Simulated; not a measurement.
Reactions of Cl$_{2}$FH$_{3}$OSi$_{2}$, SMILES `F[SiH2]O[SiH](Cl)Cl`.

Isolated molecules relaxed with PBE0-D4/def2-TZVP; ΔE leaves out vibrations. CCSD(T)/CBS adds triple-zeta CCSD(T) − MP2 to the extrapolated MP2 energy (def2 sets, frozen cores). This one scheme is used for every species. Open shells (•) are unrestricted, without spin–orbit coupling. For Se outer-core shells are correlated without core-valence functions, which leaves a few kJ/mol of doubt a bond. Scalar relativity is left out up to krypton. Each species was taken in one conformer, which may not be the lowest.

**Question.** Order these by ΔE at CCSD(T)/CBS, lowest first. (An estimate is asked.)
A. `F[SiH2]O[SiH](Cl)Cl` + `O=CO` → `O=CO[SiH2]F` + `O[SiH](Cl)Cl`
B. `F[SiH2]O[SiH](Cl)Cl` → `[O][SiH](Cl)Cl`• + `F[SiH2]`•
C. `F[SiH2]O[SiH](Cl)Cl` → `O[SiH2][Si](F)(Cl)Cl`
D. `F[SiH2]O[SiH](Cl)Cl` + `CB[SiH2]Cl` → `Cl[SiH2][SiH](Cl)Cl` + `CBO[SiH2]F`
E. `F[SiH2]O[SiH](Cl)Cl` + `C#CNC` → `C#CN(C)[SiH2]F` + `O[SiH](Cl)Cl`
F. `F[SiH2]O[SiH](Cl)Cl` + `BN=C=O` → `O=C=N[SiH](Cl)Cl` + `BO[SiH2]F`
G. `F[SiH2]O[SiH](Cl)Cl` + `O[SiH3]` → `[SiH3]O[SiH](Cl)Cl` + `O[SiH2]F`
H. `F[SiH2]O[SiH](Cl)Cl` + `B[SeH]` → `B[Se][SiH2]F` + `O[SiH](Cl)Cl`

**Answer.** D (-0.30 eV), G (-0.06 eV), F (+0.05 eV), A (+0.33 eV), E (+0.55 eV), H (+0.69 eV), C (+1.54 eV), B (+6.40 eV).

Largest T1 diagnostic: 0.017, for `BN=C=O`.

Wall times of runs on species here (4 to 12 atoms): PBE0-D4/def2-TZVP relaxation (20 runs), 6 s to 1.9 min each; PBE0-D4/def2-TZVP vibrational analysis (15 runs), 20 s to 3.4 min each. They ran on 2 to 4 threads of various AMD EPYC, Arm Neoverse and Intel Xeon processors (where recorded). Some hosts were shared, and the program was a development build.
